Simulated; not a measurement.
Bond length: PBE against PBE0 for 8 species with C–Si bonds (Å; each level at its own relaxed geometries; where no basis is named, def2-TZVP; DFT functionals carry a dispersion term only where D3 is named).

```json
[
 {"species": "CH7NSi (SMILES NC[SiH3]), singlet", "quantity": "mean C–Si bond", "PBE": "1.896"},
 {"species": "C2H5ClSi (SMILES C=C([SiH3])Cl), singlet", "quantity": "mean C–Si bond", "PBE": "1.880"},
 {"species": "CH9NSi2 (SMILES C[SiH2][SiH2]N), singlet", "quantity": "mean C–Si bond", "PBE": "1.894"},
 {"species": "C2H7ClSi (SMILES C[C@@H]([SiH3])Cl), singlet", "quantity": "mean C–Si bond", "PBE": "1.903"},
 {"species": "Si(Me)3Cl, singlet", "quantity": "mean C–Si bond", "PBE": "1.876"},
 {"species": "C2H10Si2 (SMILES C[SiH2]C[SiH3]), singlet", "quantity": "mean C–Si bond", "PBE": "1.885"},
 {"species": "[C3H9OSi]+ (SMILES CCO[SiH+]C), singlet", "quantity": "mean C–Si bond", "PBE": "1.828"},
 {"species": "C3H10Si (SMILES CC[SiH2]C), singlet", "quantity": "mean C–Si bond", "PBE": "1.888"}
]
```

In which direction, and by how much, should these PBE values differ from PBE0?

Over these rows PBE lies above PBE0 in 8 and below it in 0. Mean signed difference +0.012 Å (median +0.012), mean absolute 0.012 Å. Range: +0.009 (C2H5ClSi (SMILES C=C([SiH3])Cl), singlet) to +0.012 (CH7NSi (SMILES NC[SiH3]), singlet); nearest: C2H5ClSi (SMILES C=C([SiH3])Cl), singlet.

| species | quantity | PBE | PBE0 | PBE − PBE0 |
|---|---|---|---|---|
| CH7NSi (SMILES NC[SiH3]), singlet | mean C–Si bond | 1.896 | 1.884 | +0.012 |
| C2H5ClSi (SMILES C=C([SiH3])Cl), singlet | mean C–Si bond | 1.880 | 1.871 | +0.009 |
| CH9NSi2 (SMILES C[SiH2][SiH2]N), singlet | mean C–Si bond | 1.894 | 1.882 | +0.012 |
| C2H7ClSi (SMILES C[C@@H]([SiH3])Cl), singlet | mean C–Si bond | 1.903 | 1.891 | +0.012 |
| Si(Me)3Cl, singlet | mean C–Si bond | 1.876 | 1.864 | +0.012 |
| C2H10Si2 (SMILES C[SiH2]C[SiH3]), singlet | mean C–Si bond | 1.885 | 1.873 | +0.012 |
| [C3H9OSi]+ (SMILES CCO[SiH+]C), singlet | mean C–Si bond | 1.828 | 1.815 | +0.012 |
| C3H10Si (SMILES CC[SiH2]C), singlet | mean C–Si bond | 1.888 | 1.876 | +0.012 |

PBE0 is itself an approximate functional, so these are differences between two approximations. How the rows were picked: each rests on the lowest structure that PBE0 found for a species, here main-group singlets alone whose bonds of this kind lie within 0.06 Å of each other, and only if it has the bonds drawn (isomer and cluster sets apart). 65 such values of this class stand on points that pass the checks (modes over 15 cm⁻¹, clear bonding, no singlet with degenerate open orbitals and, where defined, T1 under 0.022 for singlets or 0.03 for open shells and <S²> within 0.1 of the pure value); species with a large T1 in CCSD(T) are not taken. For 64 of them PBE reaches like points (same bonds, angles within 12°, torsions within 30°, angle sums at three-coordinate atoms within 8°) that pass too; the other 1 are left out, so the spread may be understated. These 8, one a species, are a random draw from those not tabulated elsewhere. Differences are taken before rounding.
